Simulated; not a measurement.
Calculated with an electronic-structure code (gas phase, PBE0-D4/def2-TZVP geometries, no zero-point term in ΔE). CCSD(T)/CBS is the MP2 limit (def2-TZVPP, def2-QZVPP) plus CCSD(T) − MP2 in def2-TZVPP, frozen cores. This one scheme is used for every species. Functionals use def2-TZVPP. B3LYP here is the variant with VWN-RPA as its local correlation; programs differ in this. HSE06 is defined as in plane-wave codes. Triplets are unrestricted, without spin–orbit coupling. One conformer a species, not always the lowest.

`BCCCO` → `[CH2]` (triplet) + `BCCO`  (formal loss of a carbene)

`BCCCO`:

Cartesian coordinates in Å:
```
B 1.694 -1.402 0.573
C 0.822 -0.153 0.295
C -0.676 -0.346 0.094
C -1.413 0.930 -0.264
O -0.981 1.501 -1.482
H 1.304 -2.502 0.298
H 2.802 -1.279 1.010
H 1.035 0.659 1.003
H 1.282 0.194 -0.654
H -1.121 -0.751 1.010
H -0.847 -1.090 -0.691
H -1.323 1.656 0.558
H -2.478 0.722 -0.396
H -0.100 1.860 -1.353
```

`[CH2]` (triplet):

```xyz
3

C     0.097    0.053   -0.253
H    -0.938    0.336   -0.139
H     0.841   -0.388    0.392
```

`BCCO`:

Z-matrix (Å, degrees):
```
C
C 1 1.515
B 1 1.550 2 117.8
H 1 1.099 2 111.5 3 -130.0
H 1 1.107 2 108.9 3 116.3
O 2 1.413 1 113.7 3 -169.3
H 2 1.092 1 109.9 3 -51.2
H 2 1.099 1 109.9 3 66.1
H 3 1.199 1 121.5 2 13.5
H 3 1.197 1 120.0 2 -169.4
H 6 0.961 2 108.3 1 -59.4
```

Task: Is it downhill or uphill in electronic energy at CCSD(T)/CBS, and by how much? (Estimate.)

Result: the program gave: Uphill: ΔE = +4.50 eV.

Task: What do these levels give: B3LYP-D4, HSE06-D4, CAM-B3LYP-D4, PBE-QIDH, BHLYP, CCSD/def2-TZVPP? (An estimate is asked.)

Result: The calculation gave: B3LYP-D4 4.40, HSE06-D4 4.47, CAM-B3LYP-D4 4.46, PBE-QIDH 4.46, BHLYP 4.21, CCSD/def2-TZVPP 4.27 eV.

Largest T1 diagnostic among the species: 0.011.

Leaving LDA and LC-ωPBE aside and taking each functional with its dispersion term where it has one, the values, not all of them listed here, spread over 0.39 eV, from r2SCAN0-D4 to ωB97X-V. LDA lies +0.79 eV from PBE without D4. At CCSD(T), def2-SVP lies −0.15 eV from the extrapolated value and def2-TZVPP −0.12 eV.

Wall times of runs on species here (3 to 14 atoms): LC-wPBE/def2-TZVPP single point (3 runs), 0.55 to 1.6 s each on 2 to 4 threads; CAM-B3LYP-D4/def2-TZVPP single point (3 runs), 0.51 to 1.9 s each on 2 to 4 threads; r2SCAN0-D4/def2-TZVPP single point (3 runs), 0.81 to 2.4 s each on 2 to 4 threads; CCSD(T)/def2-QZVPP single point, 5.5 s on 2 threads; PBE0-D4/def2-TZVP relaxation (3 runs), 2.4 to 56 s each on 2 to 4 threads; PBE0-D4/def2-TZVP vibrational analysis (3 runs), 1.9 s to 1.7 min each on 2 to 4 threads. They ran on AMD EPYC 7R13 or Intel Xeon 6975P-C. The hosts were shared, so the times are rough. The program was a development build.
